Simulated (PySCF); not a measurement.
Several orderings of computed values.

Species are written as SMILES; each is one conformer at its optimised geometry, gas phase, non-relativistic unless stated. Electronic properties by PySCF.

Dipoles, sizes and rotational constants follow the conformer. The torsions of the flexible species, by atom-mapped SMILES:
- `[CH2:1]=[CH:2][SiH2:3][NH:4][CH3:5]`: C1–C2–Si3–N4 -18°, C2–Si3–N4–C5 178°
- `[CH3:1][NH:2][C:3](=[O:4])/[C:5]([Cl:6])=[CH:7]\[Cl:8]`: C1–N2–C3–O4 0°, N2–C3–C5–Cl6 -6°
- `[CH3:1][CH2:2]/[CH:3]=[N:4]\[SiH3:5]`: C1–C2–C3–N4 126°
- `[CH2:1]=[CH:2][CH2:3][SiH2:4][NH2:5]`: C1–C2–C3–Si4 103°, C2–C3–Si4–N5 62°, H–N5–Si4–C3 176°, H–N5–Si4–C3 -46°
- `[CH2:1]=[CH:2][CH2:3][NH:4][SiH3:5]`: C1–C2–C3–N4 -127°, C2–C3–N4–Si5 -150°
- `[CH2:1]=[C:2]([CH3:3])[SiH2:4][NH2:5]`: C1–C2–Si4–N5 82°, H–N5–Si4–C2 -43°, H–N5–Si4–C2 179°
- `[NH2:1][SiH:2]1[CH2:3][CH2:4][CH2:5]1`: H–N1–Si2–C3 177°, H–N1–Si2–C3 -43°

(1) Rank by lowest triplet excitation (Tamm–Dancoff), highest first (TDA wB97X-D/def2-SVPD at GFN2-xTB geometries).
A. `N([SiH2]C=C)C`
B. `C#C[C@@]1(F)CC[S@@]1=O`
C. `CNC(=O)/C(Cl)=C\Cl`
D. `[C-]#[N+]C#N`

(2) By how much do the two ends of that ranking differ?

(3) Rank by lowest singlet excitation, highest first (TDDFT wB97X-D/def2-SVPD at GFN2-xTB geometries).
A. `C1[C@@](C#C)(F)[S@@](=O)C1`
B. `N(C)C(/C(Cl)=C\Cl)=O`
C. `CC/C=N\[SiH3]`
D. `CC(C)=N[SiH3]`
E. `[C-]#[N+]C#N`

(4) Rank by HOMO–LUMO gap, lowest first (wB97X-D/def2-SVPD at GFN2-xTB geometries).
A. `CNC(=O)/C(Cl)=C\Cl`
B. `C(CN[SiH3])=C`
C. `C=C(C)[SiH2]N`
D. `C(=C)C[SiH2]N`
E. `[C-]#[N+]C#N`
F. `N[SiH]1CCC1`

(5) Rank by smallest rotational constant, lowest first (GFN2-xTB).
A. `C#C[C@@]1(F)CC[S@@]1=O`
B. `C=C(C)[SiH2]N`
C. `C(C[SiH2]N)=C`
D. `C=CCN[SiH3]`
E. `C=C[SiH2]NC`

(6) Rank by static isotropic polarisability, highest first (wB97X-D/def2-SVPD at GFN2-xTB geometries).
A. `N[SiH]1CCC1`
B. `CNC(=O)/C(Cl)=C\Cl`
C. `C#C[C@@]1(F)CC[S@@]1=O`
D. `N(/[SiH3])=C/CC`
E. `N#C[N+]#[C-]`

(7) Give the two extremes of that set as polarisability volumes in Å³.

(8) Rank by electronic spatial extent ⟨r²⟩ about the centre of nuclear charge, highest first (wB97X-D/def2-SVPD at GFN2-xTB geometries).
A. `[C-]#[N+]C#N`
B. `CNC(=O)/C(Cl)=C\Cl`
C. `[SiH3]/N=C\CC`
D. `C=CC[SiH2]N`
E. `C=C(C)[SiH2]N`

Answers

(1) D (5.14 eV), A (4.45 eV), B (4.09 eV), C (3.51 eV).

(2) By 1.63 eV, between `[C-]#[N+]C#N` and `CNC(=O)/C(Cl)=C\Cl`.

(3) E (6.18 eV), A (4.90 eV), B (4.56 eV), D (4.40 eV), C (4.23 eV).

(4) A (9.45 eV), B (10.50 eV), D (10.64 eV), C (10.77 eV), F (11.01 eV), E (11.94 eV).

(5) A (1.373 GHz), D (1.445 GHz), E (1.807 GHz), C (1.911 GHz), B (2.240 GHz).

(6) B (89.5 au), C (80.8 au), D (72.5 au), A (67.6 au), E (33.6 au).

(7) `[C-]#[N+]C#N`: 4.98 Å³; `CNC(=O)/C(Cl)=C\Cl`: 13.26 Å³.

(8) B (1552 bohr²), C (779 bohr²), D (698 bohr²), E (645 bohr²), A (225 bohr²).

Cost: 10 timed runs behind this (TDDFT wB97X-D/def2-SVPD; inputs of 4 to 14 atoms) took 2.8 to 77 s of wall time each (median 48 s), on one thread of various Arm Neoverse and Intel Xeon processors (where recorded). Some hosts were shared with other jobs.
